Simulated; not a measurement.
Consider the atomization: `NCC([SiH3])S` → 2 C• + 9 H• + N• + S• + Si•.

Calculated with an electronic-structure code (gas phase, PBE0-D4/def2-TZVP geometries, no zero-point term in ΔE). CCSD(T)/CBS adds triple-zeta CCSD(T) − MP2 to the extrapolated MP2 energy (def2 sets, frozen cores). This one scheme is used for every species, atoms too. Functionals use def2-TZVPP. B3LYP here is the variant with VWN-RPA as its local correlation; programs differ in this. HSE06 is defined as in plane-wave codes. Open shells (•) are unrestricted, without spin–orbit coupling. Spin–orbit coupling would lower the free atoms: a little for C, S, Si. One conformer a species, not always the lowest.

```
             level  ΔE (kJ/mol)  difference from CCSD(T)/CBS
            PBE-D4       4863.3                         63.5
        r2SCANh-D4       4768.2                        -31.6
          HSE06-D4       4802.7                          2.9
          BHLYP-D4       4685.5                       -114.3
           ωB97M-V       4821.3                         21.5
            B2PLYP       4731.2                        -68.6
              BLYP       4702.2                        -97.6
             B3LYP       4745.0                        -54.8
       HF/def2-SVP       3461.4                      -1338.4
     CCSD/def2-SVP       4466.4                       -333.4
     HF/def2-TZVPP       3446.9                      -1352.9
    MP2/def2-TZVPP       4697.3                       -102.5
SCS-MP2/def2-QZVPP       4799.6                         -0.2
      HF/CBS(def2)       3454.3                      -1345.5
     MP2/CBS(def2)       4828.0                         28.2
    CCSD/CBS(def2)       4733.6                        -66.2
       CCSD(T)/CBS       4799.8                            0
```

Largest T1 diagnostic among the species: 0.012.

In def2-TZVPP, CCSD(T) changes the Hartree–Fock value by +1222.1 kJ/mol (the triples alone add +66.2 kJ/mol) and MP2 changes it by +1250.4 kJ/mol; breaking electron pairs costs correlation energy, which Hartree–Fock lacks. From PBE to PBE0 (25 % exact exchange), in def2-TZVPP and without D4, ΔE moves by −58.0 kJ/mol: exact exchange takes away binding that semilocal exchange gives to molecules.

For atomizations the MP2-based limit and the directly extrapolated one differ by several kJ/mol either way, and by 10 to 25 for some Ge, Se and Sn compounds, so smaller differences from it don't rank the levels.

Wall-clock times of runs on species here (14 atoms): PBE-D4/def2-TZVPP single point, 3.9 s; PBE0-D4/def2-TZVPP single point, 4.5 s; r2SCANh-D4/def2-TZVPP single point, 6 s; wB97M-V/def2-TZVPP single point, 10 s; PBE0-D4/def2-TZVP relaxation, 62 s; CCSD(T)/def2-TZVPP single point, 7.1 min. They ran on 4 threads of Intel Xeon Platinum 8488C. The hosts were shared with other jobs. The program was a development build.
